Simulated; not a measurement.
The numbers below are computed, except where a source is named.
The meitnerium anion Mt- inside a hard spherical wall (all orbitals vanish at R), configuration held at [Rn] 5f14 6d8 7s2 and not refilled when levels cross. Code: a radial shooting solver on a logarithmic mesh with Libxc functionals. Model: scalar-relativistic Kohn-Sham, PBE, spin-polarised, spherical densities, finite nucleus; open shells are filled with parallel spins first (spin-orbit coupling, left out, can overturn this in heavy ions); Fermi nuclear charge, rms radius 6.02 fm (estimated from 0.836 A^(1/3) + 0.57 fm). Eigenvalues in eV for spin up, with the zero of energy where the potential of the charges vanishes at infinity; a dash marks a level that is unbound or too diffuse for the functional's potential to be trusted. A positive occupied level is held by the wall or, in an anion where self-interaction has pushed it up, behind a barrier. The pressure on the wall is -dE/dV.

\begin{tabular}{lrrrrrrrrr}
R (bohr) & E (hartree) & kinetic (hartree) & e(6p) & e(5f) & e(7s) & e(6d) & e(7p, empty) & e(7d, empty) & pressure (GPa) \\ \hline
20 & -43589.4171 & 56377.794 & -43.059 & -42.077 & -1.695 & 1.032 & 2.488 & 2.897 & 0.000383 \\
15 & -43589.4167 & 56377.791 & -42.927 & -41.949 & -1.590 & 1.153 & 3.123 & 4.076 & 0.00108 \\
12 & -43589.4161 & 56377.791 & -42.824 & -41.848 & -1.512 & 1.245 & 3.641 & 5.401 & 0.00667 \\
10 & -43589.4144 & 56377.798 & -42.665 & -41.689 & -1.394 & 1.387 & 4.174 & 6.956 & 0.0384 \\
6 & -43589.3431 & 56378.199 & -40.493 & -39.463 & 0.322 & 3.297 & 8.062 & 16.858 & 5.06 \\
4 & -43588.6155 & 56381.543 & -32.288 & -30.585 & 8.681 & 10.876 & 22.266 & 43.300 & 159 \\
3.5 & -43587.7916 & 56384.982 & -27.024 & -24.604 & 15.768 & 16.340 & 33.634 & 61.330 & 459 \\
3 & -43585.8621 & 56392.832 & -18.566 & -14.740 & 29.934 & 26.112 & 55.488 & 92.921 & 1540 \\
2.5 & -43580.6867 & 56413.651 & -3.103 & 3.049 & 62.042 & 45.881 & 101.80 & 154.03 & 6360 \\
\end{tabular}

Cost: 9 timed runs behind this needed 0.31 to 0.53 s of wall time each (median 0.35 s), on one thread (processor not recorded).
